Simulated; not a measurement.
`[F][Zn][N]([SiH3])[SiH3]` + HCl → `[F][Zn][Cl]` + `[SiH3]N[SiH3]` at 700 K and 1 bar (ligand exchange at a Zn–N bond).

Program: an electronic-structure code. Geometries: PBE0-D4/def2-TZVP. ΔE: electronic, gas phase. CCSD(T)/CBS is the MP2 limit (def2-TZVPP, def2-QZVPP) plus CCSD(T) − MP2 in def2-TZVPP, frozen cores. This one scheme is used for every species. Scalar relativity is left out up to krypton. One conformer a species, not always the lowest.

```csv
species,CCSD(T)/CBS energy (Eh),H − E (kJ/mol),S (J/(mol·K))
`[F][Zn][N]([SiH3])[SiH3]`,-2514.72709,245.9,539.6
HCl,-460.38127,38.4,211.8
`[F][Zn][Cl]`,-2338.03728,45.0,320.3
`[SiH3]N[SiH3]`,-637.10515,245.6,444.2
```

H − E and S are ideal-gas, rigid-rotor, harmonic terms from PBE0-D4/def2-TZVP, for one conformer and one mirror image of each species. 1 Eh = 2625.50 kJ/mol, R = 8.31446 J/(mol·K).

Task: By hand: ΔE, ΔH, ΔS and ΔG.

Result: ΔE = (-2338.03728) + (-637.10515) − (-2514.72709) − (-460.38127) = -0.03407 Eh = -89.5 kJ/mol. Δ(H − E) = 45.0 + 245.6 − 245.9 − 38.4 = 6.3, so ΔH = -83.2 kJ/mol. ΔS = 320.3 + 444.2 − 539.6 − 211.8 = 13.1 J/(mol·K). ΔG = -83.2 − 700 × (13.1)/1000 = -92.4 kJ/mol.

Task: By hand: the equilibrium constant, and the temperature at which ΔG would vanish if ΔH and ΔS stayed fixed.

Result: log₁₀ K = −ΔG/(RT ln 10) = 6.9. ΔH and −TΔS have one sign here, so there is no such temperature.

The number of gas molecules stays the same, so ΔS is small and ΔH decides. A doubt of 5 kJ/mol in ΔE shifts log₁₀ K by 0.4 here. Other conformers and mirror images would add mixing entropy, several J/(mol·K) or more a flexible species. Modes under 60 cm⁻¹, often nearly free rotors, make the harmonic entropy too high. These are equilibria of isolated gas molecules and say nothing of rates. Largest T1 diagnostic: 0.016 (customary marks: 0.02 for closed shells, 0.045 for open ones).

Wall times of runs on species here (2 to 11 atoms): PBE0-D4/def2-TZVPP single point (4 runs), 0.2 to 4.3 s each on 2 to 4 threads; CCSD(T)/def2-TZVPP single point (2 runs), 0.25 to 13 s each on 2 threads, plus one NVIDIA H100 GPU for one of the runs; PBE0-D4/def2-TZVP relaxation (4 runs), 0.65 to 63 s each on 2 to 4 threads; PBE0-D4/def2-TZVP vibrational analysis (4 runs), 1.5 s to 2.8 min each on 2 to 4 threads. They ran on Arm Neoverse V1 or Intel Xeon 6975P-C (where recorded). Some hosts and some GPUs were shared, and the program was a development build.
